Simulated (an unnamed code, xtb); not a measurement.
**C5H8FN: 6 structures ranked**

6 gas-phase structures of C5H8FN, from a drawn sample of its isomers (lower ones may exist). Each was relaxed with GFN2-xTB; where two conformers were screened, the lower at r2SCAN-D4/def2-SVP is listed:

A. `[H]/N=C\[C@@H]1CC[C@@H]1F`, a singlet
B. `F[C@@H]1C=CCNC1`, a singlet
C. `C/N=C(C)/C=C\F`, a singlet
D. `F[C@@H]1CCC=NC1`, a singlet
E. `[H]/N=C/[C@@H]1CC[C@@H]1F`, a singlet
F. `N[C@@H]1C=C[C@H](F)C1`, a singlet

Q: Which do you expect lowest at r2SCAN-D4/def2-SVP, and how would the others follow?

A: Calculated order at r2SCAN-D4/def2-SVP: D (0.0), F (7.7), B (9.5), C (19.5), E (21.0), A (24.0) kcal/mol.

Energies above the lowest of each column, in kcal/mol; the last columns are at B3LYP/def2-SVP geometries and were run for some of them only (a dash: not run or not comparable):

```
structure  GFN2-xTB  HF/STO-3G  r2SCAN-D4/def2-SVP  B3LYP/def2-SVP  CCSD(T)/def2-SVP + ΔMP2/def2-TZVPP
        D       0.0        0.0                 0.0             0.0                                 0.0
        F      14.5       15.0                 7.7             8.0                                 4.0
        B      11.1       13.6                 9.5             9.3                                 8.7
        C      25.5       43.1                19.5            16.3                                   –
        E      24.6       28.2                21.0               –                                   –
        A      24.2       28.0                24.0               –                                   –
```

Every level run on D puts it lowest or level with the lowest. Flexible structures stand in one conformer each, not always the lowest. Frequencies (GFN2-xTB) were run for B, D, F alone. The ΔMP2 step shifts differences by up to 3.3 kcal/mol, which makes them less sure. ΔMP2 is the change of the MP2 energy from the smaller to the larger basis.

Over these structures GFN2-xTB departs from r2SCAN-D4/def2-SVP by 2.4 kcal/mol on average once a common shift is removed. The r2SCAN-D4/def2-SVP energy: about 2 s on a shared host (unnamed code).

Hardware for the timed runs behind this: 4 threads of Arm Neoverse V1. The machines were shared, and the unnamed code was a development build.
